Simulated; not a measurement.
Reaction (ligand exchange at a B–C bond): `CB(F)F` + silanol → `FB(F)O[SiH3]` + CH₄

Isolated molecules relaxed with PBE0-D4/def2-TZVP; ΔE leaves out vibrations. CCSD(T)/CBS adds triple-zeta CCSD(T) − MP2 to the extrapolated MP2 energy (def2 sets, frozen cores). This one scheme is used for every species. Functionals use def2-TZVPP. B3LYP here is the variant with VWN-RPA as its local correlation; programs differ in this. Each species was taken in one conformer, which may not be the lowest.

Task: Is it downhill or uphill in electronic energy at CCSD(T)/CBS, and by how much? (An estimate is asked.)

Result: the program gave: Downhill: ΔE = -122.1 kJ/mol.

Task: What do these levels give: BLYP-D4, BHLYP-D4, PBE, BLYP, B3LYP, MP2/CBS(def2)? (Estimate.)

Result: The calculation gave: BLYP-D4 -123.7, BHLYP-D4 -132.6, PBE -112.8, BLYP -120.6, B3LYP -124.0, MP2/CBS(def2) -122.0 kJ/mol.

Largest T1 diagnostic among the species: 0.012.

At CCSD(T), def2-SVP lies −20.6 kJ/mol from the extrapolated value and def2-TZVPP −2.0 kJ/mol. From BLYP to BHLYP (50 % exact exchange), in def2-TZVPP and without D4, ΔE moves by −9.4 kJ/mol.

Wall-clock times of runs on species here (5 to 8 atoms): CCSD(T)/def2-SVP single point (4 runs), 0.2 to 2.7 s each; PBE0-D4/def2-TZVP vibrational analysis (4 runs), 1.7 to 67 s each. They ran on 2 to 4 threads of Arm Neoverse V1 (where recorded). Some hosts were shared, so the times are rough. The program was a development build.
